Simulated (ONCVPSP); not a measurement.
# Building the ONCV potential for Cr (Z = 24) (LDA (Perdew-Zunger), scalar-relativistic).

ONCVPSP 4.0.1 was run on this input:

```
# ATOM AND REFERENCE CONFIGURATION
# atsym  z   nc   nv     iexc    psfile
  Cr 24.00    3    4        3      upf
#
#   n    l    f
    1    0    2.00
    2    0    2.00
    2    1    6.00
    3    0    2.00
    3    1    6.00
    3    2    5.00
    4    0    1.00
#
# PSEUDOPOTENTIAL AND OPTIMIZATION
# lmax
    2
#
#   l,   rc,      ep,       ncon, nbas, qcut
    0    1.45    0.00    4    7    7.60
    1    1.20    0.00    4    7   13.10
    2    1.10    0.00    4    8    8.40
#
# LOCAL POTENTIAL
# lloc, lpopt,  rc(5),   dvloc0
    4    2    0.80    2.00
#
# VANDERBILT-KLEINMAN-BYLANDER PROJECTORs
# l, nproj, debl
    0    2    1.30
    1    2    0.80
    2    2    1.50
#
# MODEL CORE CHARGE
# icmod, fcfact, rcfact
    0    0.00    0.00
#
# LOG DERIVATIVE ANALYSIS
# epsh1, epsh2, depsh
   -4.00    5.00    0.02
#
# OUTPUT GRID
# rlmax, drl
    6.00    0.01
#
# TEST CONFIGURATIONS
# ncnf
    4
# nvcnf
#   n    l    f
    4
    3    0    2.00
    3    1    6.00
    3    2    5.00
    4    0    0.00
#
    4
    3    0    2.00
    3    1    6.00
    3    2    4.00
    4    0    0.00
#
    4
    3    0    2.00
    3    1    6.00
    3    2    3.00
    4    0    0.00
#
    4
    3    0    2.00
    3    1    6.00
    3    2    5.50
    4    0    0.50
#
```

Command:

```bash
oncvpsp.x < Cr.dat > Cr.out
```

Resulting log (shortened: citation, most of the input echo, consistency checks and plot data are left out):

```
ONCVPSP  (Optimized Norm-Conservinng Vanderbilt PSeudopotential)
scalar-relativistic version 4.0.1

#   n    l    f        energy (Ha)
    1    0    2.00    -2.1559853E+02
    2    0    2.00    -2.4455975E+01
    2    1    6.00    -2.0591106E+01
    3    0    2.00    -2.7032755E+00
    3    1    6.00    -1.6665266E+00
    3    2    5.00    -1.1505606E-01
    4    0    1.00    -1.5429491E-01

Reference configufation results
  iterations    37
  all-electron total energy (Ha)   -1.04847765D+03

Begin loop to  construct optimized pseudo wave functions
and semi-local pseudopoentials for all angular momenta

Calculating optimized projector #   1

 for l=   0

    Fraction of norm inside rc  0.929632
    Optimizing pswf for qcut=   7.60 a_B^-1,  ecut=  28.86 Ha
    Residual kinetic energy error=  2.51D-05 Ha

    Energy error per electron        Cutoff
         Ha          eV             Ha
         0.01000     0.27211       13.67
         0.00100     0.02721       21.30
         0.00010     0.00272       26.11
         0.00001     0.00027       47.46

Calculating optimized projector #   2

 for l=   0

    Fraction of norm inside rc  0.034346
    Optimizing pswf for qcut=   7.60 a_B^-1,  ecut=  28.86 Ha
    Residual kinetic energy error=  1.51D-05 Ha

    Energy error per electron        Cutoff
         Ha          eV             Ha
         0.01000     0.27211        5.32
         0.00100     0.02721       17.49
         0.00010     0.00272       24.60
         0.00001     0.00027       30.91

WARNING wellstate: negative energy specified for n= 4 l=  1
WARNING scattering state with energy  0.25000000
WARNING will be used for the first projector

   Wellstate for l =  1  n =  4
     eigenvalue =   0.2500
     asymptotic potential =   0.7500
     half-point radius =  3.6645

Calculating optimized projector #   1

 for l=   1

    Fraction of norm inside rc  0.761347
    Optimizing pswf for qcut=  13.11 a_B^-1,  ecut=  85.92 Ha
    Residual kinetic energy error=  5.41D-08 Ha

    Energy error per electron        Cutoff
         Ha          eV             Ha
         0.01000     0.27211       19.51
         0.00100     0.02721       25.78
         0.00010     0.00272       49.21
         0.00001     0.00027       61.14

Calculating optimized projector #   2

 for l=   1

    Fraction of norm inside rc  0.056254
    Optimizing pswf for qcut=  13.11 a_B^-1,  ecut=  85.92 Ha
    Residual kinetic energy error=  3.22D-09 Ha

    Energy error per electron        Cutoff
         Ha          eV             Ha
         0.01000     0.27211       15.56
         0.00100     0.02721       21.53
         0.00010     0.00272       38.04
         0.00001     0.00027       55.93

   Wellstate for l =  2  n =  4
     eigenvalue =   1.3849
     asymptotic potential =   1.8849
     half-point radius =  2.6292

Calculating optimized projector #   1

 for l=   2

    Fraction of norm inside rc  0.422540
    Optimizing pswf for qcut=   8.41 a_B^-1,  ecut=  35.33 Ha
    Residual kinetic energy error=  2.97D-02 Ha

    Energy error per electron        Cutoff
         Ha          eV             Ha
         0.01000     0.27211       62.75
         0.00100     0.02721      182.08
         0.00010     0.00272      210.14
         0.00001     0.00027      330.55

Calculating optimized projector #   2

 for l=   2

    Fraction of norm inside rc  0.155472
    Optimizing pswf for qcut=   8.41 a_B^-1,  ecut=  35.33 Ha
    Residual kinetic energy error=  2.72D-02 Ha

    Energy error per electron        Cutoff
         Ha          eV             Ha
         0.01000     0.27211       40.18
         0.00100     0.02721       84.60
         0.00010     0.00272      239.27
         0.00001     0.00027      299.56

Construct Vanderbilt / Kleinmman-Bylander projectors

B matrix Hermiticity error, ll=   0
   1   2    1.8594E-04

  Orthonormal projector coefficients  8.3639E+00  2.1721E+00

B matrix Hermiticity error, ll=   1
   1   2    1.8277E-04

  Orthonormal projector coefficients  2.9391E+00  8.2827E-01

B matrix Hermiticity error, ll=   2
   1   2    1.5591E-04

  Orthonormal projector coefficients -2.7734E+01 -6.2942E+00

Pseudoatom total energy  -86.501352

Diagnostic tests using Vanderbilt-Kleinman-Bylander pseudopotentials
  1 or more projectors used as specified by nproj input data

   l    rcore       rmatch      e in        delta e   norm test  slope test

   0   1.4500896   1.4941174  -2.7032755   0.0000018   1.0001455   1.0001390
   0   1.4500896   1.4941174  -0.1542949   0.0000031   1.0000375   1.0000314

   1   1.2046404   1.2412159  -1.6665266  -0.0000110   1.0001269   1.0001533
   1   1.2046404   1.2412159   0.2500000   0.0000145   1.0002906   1.0002906

   2   1.1012545   1.1346910  -0.1150561   0.0000095   1.0000790   1.0000664
   2   1.1012545   1.1346910   1.3849439  -0.0000029   1.0002555   1.0002555

 Testing for bound ghosts
   n   l    E NL Schr. Eq   E Basis Diag.   E Cutoff

   1   0       -2.703274       -2.703258     90.26
   2   0       -0.154292       -0.017582     90.26

   2   1       -1.666538       -1.666049    153.36

   3   2       -0.115047       -0.071338    283.40

 Testing for highly-localized positive-energy ghosts
       l    <radius>/rc     E Basis Diag.   E Cutoff

Test configuration 0

   n   l     f        eae           eps        diff
   1   0  2.0000 -215.59853246
   2   0  2.0000  -24.45597452
   2   1  6.0000  -20.59110552
   3   0  2.0000   -2.70327550   -2.70327371    1.78D-06
   3   1  6.0000   -1.66652664   -1.66653765   -1.10D-05
   3   2  5.0000   -0.11505606   -0.11504659    9.47D-06
   4   0  1.0000   -0.15429491   -0.15429176    3.15D-06

    Total energies and differences
      AE_ref= -1.04847765D+03  AE_tst= -1.04847765D+03  dif=  0.00D+00
      PS_ref= -8.65013519D+01  PS_tst= -8.65013519D+01  dif=  1.56D-13
      PSP excitation error= -1.56D-13

Test configuration 1

   n   l     f        eae           eps        diff
   1   0  2.0000 -215.86007584
   2   0  2.0000  -24.70777639
   2   1  6.0000  -20.84379166
   3   0  2.0000   -2.96327473   -2.96299167    2.83D-04
   3   1  6.0000   -1.92781314   -1.92762212    1.91D-04
   3   2  5.0000   -0.37346507   -0.37350758   -4.25D-05

    Total energies and differences
      AE_ref= -1.04847765D+03  AE_tst= -1.04821523D+03  dif=  2.62D-01
      PS_ref= -8.65013519D+01  PS_tst= -8.62389654D+01  dif=  2.62D-01
      PSP excitation error=  3.24D-05

Test configuration 2

   n   l     f        eae           eps        diff
   1   0  2.0000 -216.38539319
   2   0  2.0000  -25.24832620
   2   1  6.0000  -21.38272463
   3   0  2.0000   -3.48327887   -3.48379312   -5.14D-04
   3   1  6.0000   -2.44157331   -2.44179311   -2.20D-04
   3   2  4.0000   -0.85044181   -0.85028660    1.55D-04

    Total energies and differences
      AE_ref= -1.04847765D+03  AE_tst= -1.04761464D+03  dif=  8.63D-01
      PS_ref= -8.65013519D+01  PS_tst= -8.56383498D+01  dif=  8.63D-01
      PSP excitation error=  1.30D-05

Test configuration 3

psatom: WARNING lschvkbb convergence error n,l,iter=   3   2   3
ea(ii),et,emin,emax -1.150466E-01 -1.265512E-01 -1.265512E-01 -1.265512E-01
run_config: WARNING for fully non-local PS atom, stg. 1
 WARNING no output for configuration 4

Test configuration 4

psatom: WARNING lschvkbb convergence error n,l,iter=   3   2  49
ea(ii),et,emin,emax -8.470242E-02 -7.623218E-02 -7.623218E-02 -7.623218E-02
run_config: WARNING for fully non-local PS atom, stg. 1
 WARNING no output for configuration 5
```

The run took about 2.9 s on one core of a shared server CPU.
